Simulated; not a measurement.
Values are calculated unless marked as measured or tabulated.
The bromine ion Br+, 34 electrons, occupied as [Ar] 3d10 4s2 4p3.5 4f0.5 (fractional occupations, a model configuration). Level of theory: scalar-relativistic Kohn-Sham, SOGGA, spin-polarised, spherical densities, point nucleus; open shells are filled with parallel spins first (a radial shooting solver on a logarithmic mesh with Libxc functionals).

Local quantities along the radius. ELF = 1/(1 + alpha^2) is the electron localisation function; alpha = (tau - tau_W)/tau_unif compares the Pauli kinetic energy density with that of the uniform gas (summed over spins); r v_xc is r times the local exchange-correlation potential of spin up (hartree bohr); s = |grad rho|/(2 (3 pi^2)^(1/3) rho^(4/3)) is the reduced gradient. tau is taken from the large components.

r (bohr),ELF,alpha,r v_xc,s
0.002703,1.000,0.02010,-0.1037,0.4974
0.003723,1.000,0.02161,-0.1306,0.4763
0.005127,0.999,0.02434,-0.1658,0.4678
0.007061,0.999,0.02910,-0.2104,0.4712
0.009646,0.999,0.03730,-0.2632,0.4867
0.01328,0.997,0.05318,-0.3257,0.5175
0.01829,0.993,0.08667,-0.3924,0.5677
0.02519,0.973,0.1674,-0.4546,0.6409
0.03442,0.874,0.3795,-0.4999,0.7249
0.0474,0.532,0.9382,-0.5243,0.7454
0.06527,0.296,1.541,-0.5512,0.5305
0.08989,0.475,1.052,-0.6676,0.2987
0.1228,0.751,0.5758,-0.8130,0.3493
0.1691,0.745,0.5856,-0.8753,0.5377
0.2329,0.347,1.371,-0.8260,0.6097
0.3207,0.339,1.397,-0.9069,0.2486
0.4381,0.717,0.6287,-1.114,0.2828
0.6034,0.755,0.5690,-1.148,0.5413
0.8309,0.433,1.145,-0.9663,0.8617
1.144,0.221,1.880,-0.8416,0.7107
1.563,0.685,0.6788,-0.9772,0.5948
2.153,0.813,0.4804,-0.9358,1.063
2.965,0.495,1.010,-0.6172,2.236
4.083,0.010,9.991,-0.4536,4.951
5.578,0.001,35.19,-0.5648,0.2833
7.681,0.006,13.32,-0.4213,0.1159
10.58,0.011,9.336,-0.7225,1.403
14.57,0.004,15.68,-0.3867,4.052
19.9,0.000,61.03,-0.2749,13.46

On this mesh the ELF has minima near r = 0.065, 0.27, 1.1 bohr, which separate the shells, and maxima near 0.0017 (1.00), 0.14 (0.79), 0.51 (0.78), 2.2 (0.81).

Self-consistent cycle (total energy in hartree, residual of the potential): 1: -2600.959684, 5e+00; 2: -2603.015821, 2e+00; 3: -2603.686415, 4e-01; 4: -2603.699884, 2e-01; 5: -2603.702513, 1e-01; 6: -2603.704424, 4e-03; 7: -2603.704410, 2e-03; 8: -2603.704414, 7e-04; 9: -2603.704418, 2e-03; 10: -2603.704419, 3e-04; 11: -2603.704420, 3e-04; 12: -2603.704420, 9e-05; 13: -2603.704420, 8e-05; 14: -2603.704420, 3e-05; 15: -2603.704420, 1e-05; 16: -2603.704420, 2e-06; 17: -2603.704420, 7e-07; 18: -2603.704420, 5e-07; 19: -2603.704420, 3e-08; 20: -2603.704420, 1e-08; 21: -2603.704420, 5e-09.

Time and hardware: the run behind this took 0.29 s on one thread of Arm Neoverse V2. The host was shared with other jobs.
